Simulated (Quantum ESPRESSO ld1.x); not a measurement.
A nucleus of charge 94.2 with 93 electrons, configuration [Rn] 5f6 7s1. All-electron calculation, Dirac Kohn-Sham, relativistic LDA (MacDonald-Vosko exchange, VWN5 correlation), spin-unpolarised, spherical densities, point nucleus; open shells fill j = l - 1/2 first. Program: ld1.x of Quantum ESPRESSO 7.5.

Normalised radial functions P(r) = r R(r) (large component), r in bohr:

r,5f5/2,7s1/2
0.0006252,0.0000,0.0189
0.001002,0.0000,0.0254
0.00162,0.0000,0.0334
0.002597,0.0000,0.0415
0.004197,0.0000,0.0471
0.006728,0.0000,0.0445
0.01079,0.0002,0.0253
0.01743,0.0011,-0.0163
0.02795,0.0054,-0.0625
0.04517,0.0239,-0.0564
0.07241,0.0864,0.0421
0.117,0.2418,0.0915
0.1876,0.4335,-0.0781
0.3008,0.3535,-0.0805
0.4861,-0.2417,0.1911
0.7793,-0.8363,-0.0695
1.259,-0.8347,-0.2819
2.019,-0.4772,0.2512
3.263,-0.1757,0.6165
5.231,-0.0383,0.3361
8.386,-0.0031,0.0488

5f5/2: eigenvalue -10.962 eV, 1 radial node at r = 0.414 bohr, <r> = 1.36 bohr, 90 % of the charge inside 2.24 bohr. 7s1/2: eigenvalue -10.540 eV, 6 radial nodes at r = 0.0148, 0.0612, 0.157, 0.344, 0.727, 1.68 bohr, <r> = 3.65 bohr, 90 % of the charge inside 5.24 bohr.

Time and hardware: the run behind this took 0.93 s of wall time on one thread (processor not recorded).
